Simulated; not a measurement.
Neutral dubnium, configuration [Rn] 5f14 6d3 7s2.

Method: scalar-relativistic Kohn-Sham, r2SCAN, spin-polarised, spherical densities, finite nucleus; open shells are filled with parallel spins first (spin-orbit coupling, left out, can overturn this in heavy ions); meta-GGA in the generalised Kohn-Sham scheme; Fermi nuclear charge, rms radius 5.96 fm (estimated from 0.836 A^(1/3) + 0.57 fm); computed with a radial shooting solver on a logarithmic mesh with Libxc functionals.

Energy parts (hartree):
part                        energy
total                  -39453.1634
kinetic                 49661.8431
electron-nucleus      -102865.7017
Hartree                 14353.9802
exchange-correlation     -603.2850

Orbitals (lengths in bohr, moments of r in powers of bohr; r(90%) holds 90 % of the orbital's charge):
orbital  occ.  eigenvalue (hartree)  r(90%)
1s up       1             -5945.852  0.0208
1s down     1             -5945.853  0.0208
2s up       1             -1174.999  0.0730
2s down     1             -1174.996  0.0730
2p up       3             -920.7718  0.0743
2p down     3             -920.7694  0.0743
3s up       1             -309.4963   0.177
3s down     1             -309.4965   0.177
3p up       3             -240.7520   0.192
3p down     3             -240.7521   0.192
3d up       5             -192.9721   0.181
3d down     5             -192.9709   0.181
4s up       1             -85.20528   0.367
4s down     1             -85.20389   0.367
4p up       3             -62.83929   0.408
4p down     3             -62.83832   0.408
4d up       5             -44.54110   0.431
4d down     5             -44.53968   0.431
4f up       7             -26.67607   0.428
4f down     7             -26.67471   0.428
5s up       1             -20.45185   0.728
5s down     1             -20.44726   0.728
5p up       3             -13.22016   0.837
5p down     3             -13.21690   0.837
5d up       5              -6.77945   0.977
5d down     5              -6.77729   0.977
5f up       7              -0.87558    1.41
5f down     7              -0.86489    1.39
6s up       1              -3.13632    1.59
6s down     1              -3.11691    1.57
6p up       3              -1.40920    2.06
6p down     3              -1.35629    2.03
6d up       3              -0.13301    3.93
6d down     0              -0.05553    4.36
7s up       1              -0.26378    4.48
7s down     1              -0.20233    4.90
7p up       0              -0.04260    7.62
7p down     0              -0.01203    7.00

The highest occupied level is 6d up at -3.619 eV. Spin moment in Bohr magnetons: 3. The electron density at the nucleus is 2.136e+07 e/bohr^3 (large components only). The spin density at the nucleus is 51.8 e/bohr^3 (1s 0.8, 2s -4.7, 3s 2.7, 4s 4.4, 5s 1.4, 6s -92.4, 7s 139.8). Summed over all electrons, <r^2> = 86.26 bohr^2, which gives a Langevin (diamagnetic) susceptibility term of -68.3 x 10^-6 cm^3/mol.

The calculation behind this needed 0.39 s on one thread (processor not recorded).
